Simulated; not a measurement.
Results of a calculation; reference values are marked as such.
Rn29+, configuration [Kr] 4d10 4f11.

Code: a radial shooting solver on a logarithmic mesh with Libxc functionals. Model: non-relativistic Kohn-Sham, Wu-Cohen GGA, spin-polarised, spherical densities, point nucleus; open shells are filled with parallel spins first (spin-orbit coupling, left out, can overturn this in heavy ions); relativity is left out, which matters for an element this heavy.

Energy parts (hartree):
part                       energy
total                 -21481.7875
kinetic                21478.2860
electron-nucleus      -49162.8611
Hartree                 6558.9464
exchange-correlation    -356.1588

Orbitals (lengths in bohr, moments of r in powers of bohr):
1s up: occ. 1; eigenvalue (hartree) -3239.215; <r^4> 4.305e-07; <1/r> 85.44; <r> 0.01759
1s down: occ. 1; eigenvalue (hartree) -3239.216; <r^4> 4.305e-07; <1/r> 85.44; <r> 0.01759
2s up: occ. 1; eigenvalue (hartree) -579.1030; <r^4> 0.00006814; <1/r> 20.20; <r> 0.07382
2s down: occ. 1; eigenvalue (hartree) -579.0928; <r^4> 0.00006812; <1/r> 20.20; <r> 0.07382
2p up: occ. 3; eigenvalue (hartree) -560.0221; <r^4> 0.00004240; <1/r> 20.24; <r> 0.06230
2p down: occ. 3; eigenvalue (hartree) -560.0162; <r^4> 0.00004239; <1/r> 20.24; <r> 0.06229
3s up: occ. 1; eigenvalue (hartree) -165.1464; <r^4> 0.002224; <1/r> 7.913; <r> 0.1845
3s down: occ. 1; eigenvalue (hartree) -164.9840; <r^4> 0.002221; <1/r> 7.917; <r> 0.1845
3p up: occ. 3; eigenvalue (hartree) -155.9710; <r^4> 0.001942; <1/r> 7.874; <r> 0.1753
3p down: occ. 3; eigenvalue (hartree) -155.8239; <r^4> 0.001939; <1/r> 7.878; <r> 0.1752
3d up: occ. 5; eigenvalue (hartree) -138.8380; <r^4> 0.001259; <1/r> 7.815; <r> 0.1523
3d down: occ. 5; eigenvalue (hartree) -138.7327; <r^4> 0.001255; <1/r> 7.819; <r> 0.1522
4s up: occ. 1; eigenvalue (hartree) -61.17494; <r^4> 0.04114; <1/r> 3.620; <r> 0.3904
4s down: occ. 1; eigenvalue (hartree) -61.00601; <r^4> 0.04127; <1/r> 3.616; <r> 0.3907
4p up: occ. 3; eigenvalue (hartree) -57.02868; <r^4> 0.04217; <1/r> 3.549; <r> 0.3897
4p down: occ. 3; eigenvalue (hartree) -56.85936; <r^4> 0.04233; <1/r> 3.545; <r> 0.3901
4d up: occ. 5; eigenvalue (hartree) -49.36257; <r^4> 0.04322; <1/r> 3.410; <r> 0.3851
4d down: occ. 5; eigenvalue (hartree) -49.18879; <r^4> 0.04344; <1/r> 3.405; <r> 0.3856
4f up: occ. 7; eigenvalue (hartree) -38.97007; <r^4> 0.04080; <1/r> 3.191; <r> 0.3677
4f down: occ. 4; eigenvalue (hartree) -38.77342; <r^4> 0.04123; <1/r> 3.186; <r> 0.3685
5s up: occ. 0; eigenvalue (hartree) -31.01346; <r^4> 0.4595; <1/r> 1.909; <r> 0.7256
5s down: occ. 0; eigenvalue (hartree) -30.94178; <r^4> 0.4622; <1/r> 1.906; <r> 0.7267
5p up: occ. 0; eigenvalue (hartree) -29.20346; <r^4> 0.5033; <1/r> 1.858; <r> 0.7397
5p down: occ. 0; eigenvalue (hartree) -29.13401; <r^4> 0.5064; <1/r> 1.854; <r> 0.7410

The highest occupied level is 4f down at -1055.1 eV. For comparison, the ionisation energy in NIST's Atomic Spectra Database is 1050 eV (theoretical). In exact Kohn-Sham theory the highest level is minus the ionisation energy, but local and semilocal functionals leave it too shallow, through self-interaction and a potential that decays too fast; potentials with the right tail come closer. The spin density at the nucleus is -3.300 e/bohr^3 (1s 0.008, 2s -1.222, 3s -6.058, 4s 3.972). The density falls to 0.001 e/bohr^3 at r = 1.19 bohr. Summed over all electrons, <r^2> = 5.394 bohr^2, which gives a Langevin (diamagnetic) susceptibility term of -4.27 x 10^-6 cm^3/mol. The electron density at the nucleus is 4.574e+05 e/bohr^3.

Run time: the run behind this needed 0.26 s (wall time) on one thread (processor not recorded).
